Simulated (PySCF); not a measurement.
C₃HBr₂Cl, SMILES ClC=C=C(Br)Br. Atoms are numbered in the order given.

```xyz
7

Cl     3.5966     0.3827     0.0000
C      2.3274    -0.7888     0.0000
C      1.0574    -0.4765     0.0000
C     -0.2109    -0.1747     0.0000
Br    -1.1838     0.0566    -1.5957
Br    -1.1838     0.0566     1.5957
H      2.6807    -1.8251     0.0000
```
Charge 0, spin multiplicity 1.

The structure is a stationary point at PBE0-D3(BJ)/def2-SVP. This is a generated structure with no PubChem entry under its InChIKey; it may be hypothetical.

Method: PBE/def2-TZVP run with PySCF.

Atomic charges (e):

| atom | meta-Löwdin | Löwdin | Mulliken | IAO |
|---|---|---|---|---|
| Cl1 | 0.00 | 0.40 | -0.04 | 0.02 |
| C2 | [?] | -0.46 | -0.11 | -0.18 |
| C3 | -0.03 | -0.15 | 0.14 | -0.03 |
| C4 | -0.09 | -0.70 | -0.16 | -0.17 |
| Br5 | [?] | 0.38 | 0.00 | 0.08 |
| Br6 | [?] | 0.38 | 0.00 | 0.08 |
| H7 | [?] | 0.15 | 0.16 | 0.19 |

Question: Some entries are withheld; supply them. (Estimate from the structure and the level; the computed values follow.)

Answer: 
- C2, meta-Löwdin: -0.12
- Br5, meta-Löwdin: 0.04
- Br6, meta-Löwdin: 0.04
- H7, meta-Löwdin: 0.16

Question: Give the Mayer and Wiberg (Löwdin basis) orders of the bonds. (An estimate is asked for; the answer gives what the named calculation found.)

Answer: 
```json
[
 {"bond": "Cl1–C2", "Mayer": "1.19", "Wiberg": "1.74"},
 {"bond": "C2–C3", "Mayer": "1.85", "Wiberg": "2.06"},
 {"bond": "C3–C4", "Mayer": "1.64", "Wiberg": "2.04"},
 {"bond": "C4–Br5", "Mayer": "1.18", "Wiberg": "1.63"},
 {"bond": "C4–Br6", "Mayer": "1.18", "Wiberg": "1.63"},
 {"bond": "C2–H7", "Mayer": "0.92", "Wiberg": "0.85"}
]
```
